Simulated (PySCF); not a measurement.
H$_{3}$InO (SMILES [OH][InH2]), singlet, at a GFN2-xTB geometry (such geometries of metal compounds can be far from the true shape) (core potentials on In); PBE0/def2-SVP, IEF-PCM(water) in PySCF.

The PySCF input:
```python
from pyscf import gto, scf, dft, solvent

mol = gto.Mole()
mol.atom = '''
    In    0.02369400   -0.13580886   -0.23499443
    H    -1.35988083   -0.13605469   -1.19584615
    H     1.50440952   -0.89282303   -0.60873177
    O    -0.21999777    0.84169792    1.40564028
    H     0.45444745    0.94992846    2.07418256
'''
mol.basis = 'def2-svp'
mol.ecp = {'In': 'def2-svp'}
mol.verbose = 4
mol.build()

mf = dft.RKS(mol)
mf.xc = 'pbe0'
mf = mf.PCM()
mf.with_solvent.method = 'IEF-PCM'
mf.with_solvent.eps = 78.3553
mf.with_solvent.vdw_scale = 1.4
mf.kernel()
```

It wrote (shortened):

```
PySCF version 2.14.0

[INPUT] verbose = 4
[INPUT] num. atoms = 5
[INPUT] num. electrons = 32
[INPUT] charge = 0
[INPUT] spin (= nelec alpha-beta = 2S) = 0
[INPUT] symmetry False subgroup None
[INPUT] Mole.unit = angstrom
[INPUT] Symbol           X                Y                Z      unit          X                Y                Z       unit  Magmom
[INPUT]  1 In     0.023694000000  -0.135808860000  -0.234994430000 AA    0.044775170795  -0.256641550689  -0.444075113498 Bohr   0.0
[INPUT]  2 H     -1.359880830000  -0.136054690000  -1.195846150000 AA   -2.569802330746  -0.257106102063  -2.259821710616 Bohr   0.0
[INPUT]  3 H      1.504409520000  -0.892823030000  -0.608731770000 AA    2.842921971988  -1.687191004404  -1.150336328622 Bohr   0.0
[INPUT]  4 O     -0.219997770000   0.841697920000   1.405640280000 AA   -0.415735533315   1.590578548416   2.656275158857 Bohr   0.0
[INPUT]  5 H      0.454447450000   0.949928460000   2.074182560000 AA    0.858781218507   1.795104627330   3.919636970749 Bohr   0.0

nuclear repulsion = 71.2282551888973
number of shells = 25
number of NR pGTOs = 106
number of NR cGTOs = 55
basis = def2-svp
ecp = {'In': 'def2-svp'}

******** <class 'pyscf.solvent._attach_solvent.PCMRKS'> ********
method = PCMRKS
initial guess = minao
damping factor = 0
level_shift factor = 0
DIIS = <class 'pyscf.scf.diis.CDIIS'>
diis_start_cycle = 1
diis_space = 8
diis_damp = 0
SCF conv_tol = 1e-09
SCF conv_tol_grad = None
SCF max_cycles = 50
direct_scf = True
direct_scf_tol = 1e-13
XC library pyscf.dft.libxc version 7.1.2
    S. Lehtola, C. Steigemann, M. J. T. Oliveira, and M. A. L. Marques,  SoftwareX 7, 1–5 (2018)
XC functionals = pbe0
    C. Adamo and V. Barone,  J. Chem. Phys. 110, 6158 (1999)
    M. Ernzerhof and G. E. Scuseria,  J. Chem. Phys. 110, 5029 (1999)
radial grids:
    Treutler-Ahlrichs [JCP 102, 346 (1995); DOI:10.1063/1.469408] (M4) radial grids

becke partition: Becke, JCP 88, 2547 (1988); DOI:10.1063/1.454033
pruning grids: <function nwchem_prune>
grids dens level: 3
symmetrized grids: False
atomic radii adjust function: <function treutler_atomic_radii_adjust>
small_rho_cutoff = 0
******** <class 'pyscf.solvent.pcm.PCM'> (In testing) ********

WARN: PCM is an experimental feature. It is still in testing.
Features and APIs may be changed in the future.

lebedev_order = 29 (302 grids per sphere)
eps = 78.3553
frozen = False
Set gradient conv threshold to 3.16228e-05
Initial guess from minao.
tot grids = 65384
PCM E_diel = -0.168823019796227
Solvent Energy = -0.168823019796227
init E= -246.026918409048
  HOMO = -0.522585977163025  LUMO = -0.310827639736942  gap/eV = 5.76224
PCM E_diel = -0.0139824899597
Solvent Energy = -0.0139824899597
cycle= 1 E= -266.369125076352  delta_E= -20.3  |g|= 1.73  |ddm|= 12.1
  HOMO = -0.0917758400050616  LUMO = 0.0537809244904537  gap/eV = 3.96080
PCM E_diel = -0.0111788538279021
Solvent Energy = -0.0111788538279021
cycle= 2 E= -266.301438099196  delta_E= 0.0677  |g|= 1.91  |ddm|= 4.38
  HOMO = -0.287985859534079  LUMO = -0.0366684740877261  gap/eV = 6.83869
PCM E_diel = -0.00808928767275903
Solvent Energy = -0.00808928767275903
cycle= 3 E= -266.951965612753  delta_E= -0.651  |g|= 0.456  |ddm|=  1.9
  HOMO = -0.284193048463504  LUMO = -0.0388676932390553  gap/eV = 6.67564
PCM E_diel = -0.00490271194584033
Solvent Energy = -0.00490271194584033
cycle= 4 E= -266.98964991426  delta_E= -0.0377  |g|= 0.132  |ddm|= 0.411
  HOMO = -0.289885304139644  LUMO = -0.0373624776058961  gap/eV = 6.87150
PCM E_diel = -0.00556241946004143
Solvent Energy = -0.00556241946004143
cycle= 5 E= -266.993010727413  delta_E= -0.00336  |g|= 0.00389  |ddm|= 0.118
  HOMO = -0.29047046535937  LUMO = -0.0375936772369627  gap/eV = 6.88113
PCM E_diel = -0.00556426491883513
Solvent Energy = -0.00556426491883513
cycle= 6 E= -266.993015073015  delta_E= -4.35e-06  |g|= 0.000862  |ddm|= 0.00655
  HOMO = -0.290537111382172  LUMO = -0.0375949318371127  gap/eV = 6.88291
PCM E_diel = -0.00557069975200579
Solvent Energy = -0.00557069975200579
cycle= 7 E= -266.993015269209  delta_E= -1.96e-07  |g|= 9.66e-05  |ddm|= 0.00138
  HOMO = -0.290520898208264  LUMO = -0.03758130115596  gap/eV = 6.88284
PCM E_diel = -0.00557123312902264
Solvent Energy = -0.00557123312902264
cycle= 8 E= -266.993015274155  delta_E= -4.95e-09  |g|= 3.65e-05  |ddm|= 0.000246
  HOMO = -0.290519831501994  LUMO = -0.0375816352290137  gap/eV = 6.88280
PCM E_diel = -0.00557108014363815
Solvent Energy = -0.00557108014363815
cycle= 9 E= -266.993015274491  delta_E= -3.36e-10  |g|= 2.81e-06  |ddm|= 5.07e-05
  HOMO = -0.290519503380616  LUMO = -0.0375815717465855  gap/eV = 6.88279
PCM E_diel = -0.00557108234729662
Solvent Energy = -0.00557108234729662
Extra cycle  E= -266.993015274493  delta_E= -2.27e-12  |g|= 1.28e-06  |ddm|= 5.37e-06
converged SCF energy = -266.993015274493
```
